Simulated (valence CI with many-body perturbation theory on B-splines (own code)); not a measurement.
Level structure of Mc XIII

Level of theory: configuration interaction combined with many-body perturbation theory (CI+MBPT): three valence electrons over a frozen Dirac-Fock core [Rn] 5f14, a basis of 7 s, 7 p, 8 d, 6 f, 4 g, 1 h functions for each j, with the one-electron correlation potential Σ1 (screened to all orders), the two-electron term Σ2, the three-electron term Σ3, Breit, model QED; selected single and double excitations, second order for the rest, scaled by the run's own slope (own B-spline code, finite nucleus).

No measured spectrum was set against this ion. As an estimate, terms of the open shell hold to 2 to 4 % of their energy, and close levels can change places. The start configuration was taken from a lighter ion of the sequence.

Levels 1 to 33 of 33, with energies above the lowest level, (6d3/2^3) J=3/2. "Leading %" is the weight of the configuration and term that name the level; weights of strongly mixed levels are sums over their largest components and can fall short, so below about 35 % the name and the second component can differ from the true leading terms, or belong to a minority configuration. In the jj column 3d3/2^4 stands for four electrons in 3d with j = 3/2. Lifetimes count E1, E2, E3, M1 and M2 decay at the calculated energies, and are blank where another channel may lead or the interval is too uncertain; long ones can be off by a factor of two.

```csv
No.,Configuration,Term,J,E (cm⁻¹),Leading %,Lifetime,g,Leading jj
1,6d3,4F,3/2,0,49,,0.701,6d3/2^3 (97 %)
2,6d3,4F,5/2,47089,84,381 μs,1.057,6d3/2^2 6d5/2 (98 %)
3,6d3,4P,3/2,53322,39,475 μs,1.198,6d3/2^2 6d5/2 (98 %)
4,6d3,2G,7/2,58282,47,37.7 ms,1.057,6d3/2^2 6d5/2 (95 %)
5,6d3,4P,1/2,58701,57,1.22 ms,1.821,6d3/2^2 6d5/2 (99 %)
6,6d3,2H,9/2,59317,44,,1.050,6d3/2^2 6d5/2 (98 %)
7,6d3,4P,5/2,82643,41,2.29 ms,1.287,6d3/2^2 6d5/2 (91 %)
8,6d3,4F,7/2,104580,62,195 μs,1.112,6d3/2 6d5/2^2 (97 %)
9,6d3,4F,9/2,109690,52,340 μs,1.142,6d3/2 6d5/2^2 (97 %)
10,6d3,4P,3/2,113990,41,159 μs,1.139,6d3/2 6d5/2^2 (99 %)
11,6d3,2P,1/2,115700,57,254 μs,1.514,6d3/2 6d5/2^2 (98 %)
12,6d3,2D,5/2,119460,38,316 μs,1.263,6d3/2 6d5/2^2 (92 %)
13,6d3,2H,11/2,120460,100,793 μs,1.090,6d3/2 6d5/2^2 (100 %)
14,6d3,2D,5/2,127270,48,499 μs,1.107,6d3/2 6d5/2^2 (96 %)
15,6d3,2F,7/2,128920,80,605 μs,1.099,6d3/2 6d5/2^2 (97 %)
16,6d3,2D,3/2,148300,70,260 μs,0.936,6d3/2 6d5/2^2 (89 %)
17,6d3,2G,9/2,166560,51,158 μs,1.160,6d5/2^3 (98 %)
18,6d3,2D,3/2,179980,52,153 μs,1.089,6d5/2^3 (89 %)
19,6d3,2D,5/2,191820,62,113 μs,1.169,6d5/2^3 (94 %)
20,6d2.7s,4F,3/2,215470,80,25.7 μs,0.491,6d3/2^2 7s (97 %)
21,6d2.7s,4F,5/2,222340,47,15.4 μs,1.041,6d3/2^2 7s (95 %)
22,6d2.7s,4P,1/2,242750,63,13.5 μs,2.258,6d3/2^2 7s (94 %)
23,6d2.7s,4F,7/2,270230,88,15.3 μs,1.223,6d3/2 6d5/2 7s (98 %)
24,6d2.7s,4F,5/2,275260,49,14.6 μs,1.117,6d3/2 6d5/2 7s (96 %)
25,6d2.7s,4P,3/2,281470,85,14.2 μs,1.577,6d3/2 6d5/2 7s (99 %)
26,6d2.7s,2F,5/2,285780,48,10.7 μs,1.184,6d3/2 6d5/2 7s (98 %)
27,6d2.7s,2G,9/2,285980,58,13.6 μs,1.203,6d3/2 6d5/2 7s (94 %)
28,6d2.7s,2P,3/2,293030,43,11.3 μs,1.073,6d3/2 6d5/2 7s (93 %)
29,6d2.7s,2G,7/2,293410,72,12.4 μs,0.958,6d3/2 6d5/2 7s (99 %)
30,6d2.7s,2P,1/2,298470,74,10.0 μs,1.150,6d3/2 6d5/2 7s (95 %)
31,6d2.7s,4F,9/2,332700,58,11.8 μs,1.240,6d5/2^2 7s (94 %)
32,6d2.7s,2D,5/2,342280,51,10.7 μs,1.341,6d5/2^2 7s (99 %)
33,6d2.7s,2F,7/2,344750,63,9.12 μs,1.087,6d5/2^2 7s (98 %)
```

The ionisation energy to 6d2 3F_2 of the next ion comes out as 200.95 eV. All 33 levels together are meant to be complete up to 346010 cm⁻¹.

Run time: the calculation behind this took 71 s of wall time on one thread of Arm Neoverse V2. The host was shared with other jobs.
